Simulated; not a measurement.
Species: Sm II. Configuration: [Kr] 4d10 4f6 5s2 5p5 6s2 (not the ground configuration). Method: scalar-relativistic Kohn-Sham, Wu-Cohen GGA, spin-polarised, spherical densities, finite nucleus; open shells are filled with parallel spins first (spin-orbit coupling, left out, can overturn this in heavy ions); Fermi nuclear charge, rms radius 5.0819 fm; computed with a radial shooting solver on a logarithmic mesh with Libxc functionals.

Normalised radial functions P(r) = r R(r), r in bohr:

r	5p down	5d up
0.001276	0.0013	0.0000
0.002013	0.0028	0.0000
0.003176	0.0061	0.0000
0.00501	0.0133	0.0002
0.007905	0.0281	0.0006
0.01247	0.0570	0.0020
0.01968	0.1065	0.0064
0.03105	0.1720	0.0195
0.04898	0.2107	0.0526
0.07728	0.1235	0.1171
0.1229	-0.1430	0.1902
0.1939	-0.3001	0.1577
0.306	0.0656	-0.0812
0.4827	0.4590	-0.3047
0.7616	-0.0678	-0.0928
1.202	-0.8255	0.4235
1.896	-0.7441	0.6914
2.991	-0.2518	0.5184
4.72	-0.0291	0.2032
7.446	-0.0007	0.0308
11.75	0.0000	0.0011

5p down: eigenvalue -31.651 eV, 3 radial nodes at r = 0.0984, 0.290, 0.736 bohr, <r> = 1.65 bohr, 90 % of the charge inside 2.42 bohr. 5d up (empty): eigenvalue -10.391 eV, 2 radial nodes at r = 0.270, 0.832 bohr, <r> = 2.46 bohr, 90 % of the charge inside 3.80 bohr.

Timing: the calculation behind this took 0.32 s on one thread (processor not recorded).
